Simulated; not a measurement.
Ionisation ladder of mendelevium, from Md46+ to Md67+. Each ion is in the ground configuration listed by NIST, and IE = E(next ion) - E(this ion). Method: scalar-relativistic Kohn-Sham, SCAN, spin-polarised, spherical densities, finite nucleus; open shells are filled with parallel spins first (spin-orbit coupling, left out, can overturn this in heavy ions); meta-GGA in the generalised Kohn-Sham scheme; Fermi nuclear charge, rms radius 5.89 fm (estimated from 0.836 A^(1/3) + 0.57 fm); computed with a radial shooting solver on a logarithmic mesh with Libxc functionals.

species      configuration  IE, Delta-SCF (eV)  -e(HOMO) (eV)     HOMO  IE, NIST (eV)    kind  error (eV)
Md46+        [Kr] 4d10 4f9              2389.1         2350.9  4f down           2290  theory       +99.1
Md47+        [Kr] 4d10 4f8              2468.3         2429.7  4f down           2390  theory       +78.3
Md48+        [Kr] 4d10 4f7              2574.9         2534.9    4f up           2480  theory       +94.9
Md49+        [Kr] 4d10 4f6              2657.5         2617.2    4f up           2580  theory       +77.5
Md50+        [Kr] 4d10 4f5              2740.9         2700.3    4f up           2680  theory       +60.9
Md51+        [Kr] 4d10 4f4              2825.2         2784.2    4f up           2760  theory       +65.2
Md52+        [Kr] 4d10 4f3              2910.1         2868.8    4f up           2860  theory       +50.1
Md53+        [Kr] 4d10 4f2              2995.8         2954.2    4f up           2950  theory       +45.8
Md54+        [Kr] 4d10 4f1              3082.2         3040.2    4f up           3050  theory       +32.2
Md55+            [Kr] 4d10              3557.0         3520.3       4d           3513  theory       +44.0
Md56+             [Kr] 4d9              3636.9         3600.2  4d down           3592  theory       +44.9
Md57+             [Kr] 4d8              3717.1         3680.2  4d down           3675  theory       +42.1
Md58+             [Kr] 4d7              3797.4         3760.5  4d down           3762  theory       +35.4
Md59+             [Kr] 4d6              3877.6         3840.7  4d down           3845  theory       +32.6
Md60+             [Kr] 4d5              3986.7         3948.5    4d up           3926  theory       +60.7
Md61+             [Kr] 4d4              4069.9         4031.5    4d up           4109  theory       -39.1
Md62+             [Kr] 4d3              4153.2         4114.8    4d up           4194  theory       -40.8
Md63+             [Kr] 4d2              4236.7         4198.1    4d up           4286  theory       -49.3
Md64+             [Kr] 4d1              4320.0         4281.6    4d up           4371  theory       -51.0
Md65+                 [Kr]              4854.3         4817.8       4p           4720  theory      +134.3
Md66+    [Ar] 3d10 4s2 4p5              4935.2         4899.3  4p down           4800  theory      +135.2
Md67+    [Ar] 3d10 4s2 4p4              5014.3         4979.5  4p down           4890  theory      +124.3

Reference values: NIST Atomic Spectra Database (exp. = measured, semi-emp. = semi-empirical, theory = theoretical value adopted there). The ionisation energy per charge of the ion left behind rises most, in proportion, at Md55+ ([Kr] 4d10), from 56.039 to 63.517 eV. Open shells are spherical and high-spin; term and fine-structure splittings are not resolved. Spin-orbit splitting is averaged out at the scalar-relativistic level.

Time and hardware: 23 timed runs behind this needed 0.18 to 0.25 s of wall time each (median 0.19 s), on one thread (processor not recorded).
